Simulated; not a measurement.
Reactions of `OCBO[SiH3]`.

Isolated molecules relaxed with PBE0-D4/def2-TZVP; ΔE leaves out vibrations. CCSD(T)/CBS adds triple-zeta CCSD(T) − MP2 to the extrapolated MP2 energy (def2 sets, frozen cores). This one scheme is used for every species, atoms too. DFT in def2-TZVPP. No spin–orbit coupling; open shells (•) take unrestricted orbitals. Spin–orbit coupling would lower the free atoms: a little for B, C, O, Si. For Br, Mg outer-core shells are correlated without core-valence functions, so the limit isn't a true one: a few kJ/mol of doubt a bond, and 10 to 20 or more in all where bonds break to atoms. Scalar relativity is left out up to krypton. One conformer a species, not always the lowest.

```
                                                    reaction  CCSD(T)/CBS(def2) (kJ/mol)
        `OCBO[SiH3]` + `[AlH3]` → `OC[BH][AlH2]` + `O[SiH3]`                         169
                     `OCBO[SiH3]` + H₂O → `OBCO` + `O[SiH3]`                           ?
               `OCBO[SiH3]` + `N#CO` → `N#COCO` + `BO[SiH3]`                          45
                    `OCBO[SiH3]` + HBr → `OCBBr` + `O[SiH3]`                          41
                  `OCBO[SiH3]` → B• + C• + 7 H• + 2 O• + Si•                           ?
                     `OCBO[SiH3]` + CH₄ → `CCBO[SiH3]` + H₂O                         -52
                   `OCBO[SiH3]` + HCl → `[SiH3]OBCl` + CH₃OH                        -100
`OCBO[SiH3]` + `[OH][Mg][SH]` → `[SiH3][O][Mg][SH]` + `OBCO`                         -48
       `OCBO[SiH3]` + `N[SiH2]F` → `OCN[SiH2]F` + `BO[SiH3]`                           ?
        `OCBO[SiH3]` + `O[SiH3]` → `[SiH3]OBO[SiH3]` + CH₃OH                        -144
```

(1) Fill in the missing values. (Estimate.)

Largest T1 diagnostic: 0.014, for `N#CO`.

## Answers

(1) The program gave: `OCBO[SiH3]` + H₂O → `OBCO` + `O[SiH3]`: -6.4 kJ/mol; `OCBO[SiH3]` → B• + C• + 7 H• + 2 O• + Si•: +4455.8 kJ/mol; `OCBO[SiH3]` + `N[SiH2]F` → `OCN[SiH2]F` + `BO[SiH3]`: +42.4 kJ/mol.

Wall-clock times of runs on species here (2 to 14 atoms): PBE0-D4/def2-TZVPP single point (21 runs), 0.2 to 4.2 s each on 2 to 4 threads; CCSD(T)/def2-TZVPP single point (21 runs), 0.25 s to 5.4 min each on 2 to 4 threads, plus one NVIDIA H100 GPU for one of the runs; PBE0-D4/def2-TZVP relaxation (21 runs), 0.65 s to 1.7 min each on 2 to 4 threads; PBE0-D4/def2-TZVP vibrational analysis (20 runs), 0.8 s to 4.8 min each on 2 to 4 threads. They ran on various AMD EPYC and Arm Neoverse processors (where recorded). Some hosts and some GPUs were shared with other jobs. The program was a development build.
